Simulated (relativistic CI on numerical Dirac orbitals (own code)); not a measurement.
# Rn⁸⁰⁺: computed level list

Method of calculation: Dirac-Coulomb-Breit CI, separate exchange-only KLI orbitals for each configuration, model QED (radiative potential, 1s self-energy scaled to tabulated hydrogen-like ionisation energies), unscaled Slater integrals (own radial code, finite nucleus).

Configurations in the expansion (outside the closed core 1s2): 2s²2p², 2s2p³, 2p⁴, 2s²2p3s, 2p³3s, 2s²2p3p, 2p³3p, 2p³3d, 2s²2p3d, 2s2p²3s, 2s2p²3p, 2s2p²3d, 2s²2p4s, 2s²2p4p, 2s²2p4d, 2s²2p4f. Levels of other configurations are missing.

The lowest level is 2s²2p² ³P0, with 68 % of that term; Hund's rules for 2s²2p² give ³P with J = 0, in agreement.

| No. | Configuration | Term | J | E (10³ cm⁻¹) | % | Landé g | jj configuration (%) |
| --- | --- | --- | --- | --- | --- | --- | --- |
| 1 | 2s²2p² | ³P | 0 | 0 | 68 |  | 2p1/2^2 (100) |
| 2 | 2s²2p² | ³P | 1 | 23163 | 100 | 1.456 | 2p1/2 2p3/2 (100) |
| 3 | 2s²2p² | ¹D | 2 | 23306 | 66 | 1.115 | 2p1/2 2p3/2 (100) |
| 4 | 2s2p³ | ³P° | 2 | 26332 | 49 | 1.463 | 2s 2p3/2 (100) |
| 5 | 2s2p³ | ¹P° | 1 | 27213 | 32 | 1.109 | 2s 2p3/2 (100) |
| 6 | 2s²2p² | ³P | 2 | 46781 | 65 | 1.280 | 2p3/2^2 (99) |
| 7 | 2s²2p² | ¹S | 0 | 47418 | 67 |  | 2p3/2^2 (99) |
| 8 | 2s2p³ | ⁵S° | 2 | 49228 | 51 | 1.534 | 2s 2p1/2 2p3/2^2 (100) |
| 9 | 2s2p³ | ³D° | 3 | 49606 | 100 | 1.277 | 2s 2p1/2 2p3/2^2 (100) |
| 10 | 2s2p³ | ³P° | 0 | 50295 | 100 |  | 2s 2p1/2 2p3/2^2 (100) |
| 11 | 2s2p³ | ³S° | 1 | 50519 | 54 | 1.291 | 2s 2p1/2 2p3/2^2 (100) |
| 12 | 2s2p³ | ¹D° | 2 | 50575 | 74 | 1.029 | 2s 2p1/2 2p3/2^2 (100) |
| 13 | 2s2p³ | ³P° | 1 | 50623 | 65 | 1.267 | 2s 2p1/2 2p3/2^2 (100) |
| 14 | 2p⁴ | ³P | 2 | 53926 | 67 | 1.288 | 2p3/2^2 (99) |
| 15 | 2p⁴ | ¹S | 0 | 54584 | 65 |  | 2p3/2^2 (99) |
| 16 | 2s2p³ | ³P° | 2 | 73449 | 51 | 1.429 | 2s 2p3/2^3 (100) |
| 17 | 2s2p³ | ¹P° | 1 | 74319 | 35 | 1.134 | 2s 2p3/2^3 (100) |
| 18 | 2p⁴ | ³P | 1 | 77291 | 100 | 1.456 | 2p1/2 2p3/2^3 (100) |
| 19 | 2p⁴ | ¹D | 2 | 77436 | 67 | 1.108 | 2p1/2 2p3/2^3 (100) |
| 20 | 2p⁴ | ³P | 0 | 101225 | 66 |  | 2p3/2^4 (100) |
| 21 | 2s²2p3s | ³P° | 0 | 120603 | 100 |  | 2p1/2 3s (100) |
| 22 | 2s²2p3s | ³P° | 1 | 120634 | 67 | 1.284 | 2p1/2 3s (100) |
| 23 | 2s²2p3p | ³D | 1 | 121512 | 74 | 0.617 | 2p1/2 3p1/2 (100) |
| 24 | 2s²2p3p | ³P | 0 | 122037 | 67 |  | 2p1/2 3p1/2 (99) |
| 25 | 2s2p²3s | ⁵P | 1 | 123546 | 40 | 1.972 | 2s 2p1/2^2 3s (100) |
| 26 | 2s2p²3s | ³P | 0 | 123955 | 67 |  | 2s 2p1/2^2 3s (99) |
| 27 | 2s2p²3p | ³P° | 1 | 124545 | 33 | 1.306 | 2s 2p1/2^2 3p1/2 (100) |
| 28 | 2s2p²3p | ³P° | 0 | 124559 | 53 |  | 2s 2p1/2^2 3p1/2 (100) |
| 29 | 2s²2p3p | ³D | 2 | 128590 | 51 | 1.133 | 2p1/2 3p3/2 (100) |
| 30 | 2s²2p3p | ³P | 1 | 128598 | 49 | 1.492 | 2p1/2 3p3/2 (100) |
| 31 | 2s²2p3d | ³F° | 2 | 129208 | 75 | 0.732 | 2p1/2 3d3/2 (100) |
| 32 | 2s²2p3d | ³D° | 1 | 129437 | 50 | 0.824 | 2p1/2 3d3/2 (100) |
| 33 | 2s²2p3d | ³P° | 2 | 131027 | 46 | 1.286 | 2p1/2 3d5/2 (95) |
| 34 | 2s²2p3d | ³F° | 3 | 131073 | 45 | 1.083 | 2p1/2 3d5/2 (100) |
| 35 | 2s2p²3p | ³P° | 2 | 131570 | 36 | 1.469 | 2s 2p1/2^2 3p3/2 (95) |
| 36 | 2s2p²3p | ³D° | 1 | 131614 | 29 | 1.145 | 2s 2p1/2^2 3p3/2 (100) |
| 37 | 2s2p²3d | ³D | 1 | 132173 | 48 | 0.477 | 2s 2p1/2^2 3d3/2 (100) |
| 38 | 2s2p²3d | ³D | 2 | 132220 | 30 | 1.085 | 2s 2p1/2^2 3d3/2 (100) |
| 39 | 2s2p²3d | ³D | 3 | 133958 | 39 | 1.313 | 2s 2p1/2^2 3d5/2 (100) |
| 40 | 2s2p²3d | ³D | 2 | 134121 | 26 | 1.039 | 2s 2p1/2^2 3d5/2 (100) |
| 41 | 2s²2p3s | ³P° | 2 | 144333 | 99 | 1.456 | 2p3/2 3s (99) |
| 42 | 2s²2p3s | ¹P° | 1 | 144425 | 66 | 1.110 | 2p3/2 3s (99) |
| 43 | 2s²2p3p | ³P | 1 | 145447 | 49 | 1.440 | 2p3/2 3p1/2 (97) |
| 44 | 2s²2p3p | ³D | 2 | 145455 | 48 | 1.128 | 2p3/2 3p1/2 (98) |
| 45 | 2s2p²3s | ⁵P | 2 | 146432 | 83 | 1.704 | 2s 2p1/2 2p3/2 3s (99) |
| 46 | 2s2p²3s | ³P | 1 | 146726 | 64 | 1.525 | 2s 2p1/2 2p3/2 3s (99) |
| 47 | 2s2p²3s | ³D | 3 | 146772 | 64 | 1.398 | 2s 2p1/2 2p3/2 3s (100) |
| 48 | 2s2p²3s | ³P | 2 | 147049 | 37 | 1.186 | 2s 2p1/2 2p3/2 3s (100) |
| 49 | 2s2p²3p | ⁵P° | 1 | 147388 | 39 | 1.838 | 2s 2p1/2 2p3/2 3p1/2 (100) |
| 50 | 2s2p²3p | ⁵D° | 2 | 147482 | 45 | 1.306 | 2s 2p1/2 2p3/2 3p1/2 (100) |
| 51 | 2s2p²3s | ³P | 0 | 147620 | 100 |  | 2s 2p1/2 2p3/2 3s (100) |
| 52 | 2s2p²3s | ³D | 1 | 147623 | 48 | 0.815 | 2s 2p1/2 2p3/2 3s (100) |
| 53 | 2s2p²3s | ³P | 1 | 147705 | 75 | 1.497 | 2s 2p1/2 2p3/2 3s (100) |
| 54 | 2s2p²3s | ¹D | 2 | 147723 | 40 | 1.181 | 2s 2p1/2 2p3/2 3s (99) |
| 55 | 2s2p²3p | ³D° | 3 | 147740 | 32 | 1.177 | 2s 2p1/2 2p3/2 3p1/2 (100) |
| 56 | 2s2p²3p | ³P° | 2 | 148190 | 44 | 1.431 | 2s 2p1/2 2p3/2 3p1/2 (100) |
| 57 | 2s2p²3p | ³P° | 0 | 148492 | 50 |  | 2s 2p1/2 2p3/2 3p1/2 (100) |
| 58 | 2s2p²3p | ³D° | 1 | 148497 | 59 | 0.882 | 2s 2p1/2 2p3/2 3p1/2 (100) |
| 59 | 2s2p²3p | ³F° | 2 | 148514 | 44 | 0.896 | 2s 2p1/2 2p3/2 3p1/2 (100) |
| 60 | 2s2p²3p | ¹P° | 1 | 149050 | 29 | 1.115 | 2s 2p1/2 2p3/2 3p1/2 (99) |
| 61 | 2p³3s | ³P° | 2 | 150706 | 48 | 1.462 | 2p3/2 3s (98) |
| 62 | 2p³3s | ¹P° | 1 | 150806 | 32 | 1.119 | 2p3/2 3s (98) |
| 63 | 2p³3p | ³P | 1 | 151608 | 32 | 1.450 | 2p3/2 3p1/2 (98) |
| 64 | 2p³3p | ³D | 2 | 151611 | 25 | 1.131 | 2p3/2 3p1/2 (99) |
| 65 | 2s²2p3p | ³D | 3 | 152167 | 99 | 1.298 | 2p3/2 3p3/2 (99) |
| 66 | 2s²2p3p | ¹P | 1 | 152175 | 54 | 1.305 | 2p3/2 3p3/2 (99) |
| 67 | 2s²2p3p | ³P | 2 | 152480 | 65 | 1.294 | 2p3/2 3p3/2 (99) |
| 68 | 2s²2p3p | ¹S | 0 | 152756 | 66 |  | 2p3/2 3p3/2 (99) |
| 69 | 2s²2p3d | ³D° | 2 | 153034 | 51 | 1.019 | 2p3/2 3d3/2 (99) |
| 70 | 2s²2p3d | ³F° | 3 | 153110 | 53 | 1.043 | 2p3/2 3d3/2 (98) |

Energies count from the lowest computed level; ° marks odd parity. Filled j subshells are mostly left out of the jj labels.

The mean weight of the leading LS term, summed over parents, in these 70 levels is 57 %, and that of the leading jj configuration (from the same eigenvectors) 99 %, so jj coupling describes them better and the LS labels are nominal.

At this charge energies of transitions that change n are usually good to better than 1 %, and those within a shell (Δn = 0) to a few per cent.

LS names give the leading component of a level, which can be under half, so a name can repeat, a term be missing and a line seem to break the LS rules.

The run behind this needed 1.1 s of wall time on one thread (processor not recorded).
